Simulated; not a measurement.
Isolated molecules relaxed with PBE0-D4/def2-TZVP; ΔE leaves out vibrations. CCSD(T)/CBS adds triple-zeta CCSD(T) − MP2 to the extrapolated MP2 energy (def2 sets, frozen cores). Each species was taken in one conformer, which may not be the lowest.

Consider the substitution at a C–B bond: `CB(C)C` + `NC(O)(O)F` → `COC(N)(O)F` + `CBC`.

```json
{"species": "`CB(C)C`", "CCSD(T)/CBS(def2) energy (Eh)": "-144.39267"}
{"species": "`NC(O)(O)F`", "CCSD(T)/CBS(def2) energy (Eh)": "-345.31744"}
{"species": "`COC(N)(O)F`", "CCSD(T)/CBS(def2) energy (Eh)": "-384.56041"}
{"species": "`CBC`", "CCSD(T)/CBS(def2) energy (Eh)": "-105.11307"}
```

(1) Work out ΔE.

Largest T1 diagnostic among the species: 0.011.

Results:

(1) ΔE = (-384.56041) + (-105.11307) − (-144.39267) − (-345.31744) = 0.03663 Eh = +1.00 eV.

In def2-TZVPP, CCSD(T) changes the Hartree–Fock value by +0.10 eV (the triples alone add +0.00 eV) and MP2 changes it by +0.16 eV.

Wall times of runs on species here: PBE0-D4/def2-TZVP vibrational analysis (3 runs), 69 s to 1.8 min each. They ran on 2 to 4 threads of AMD EPYC 7B13 or Intel Xeon 6975P-C (where recorded). Some shared hosts; development build.
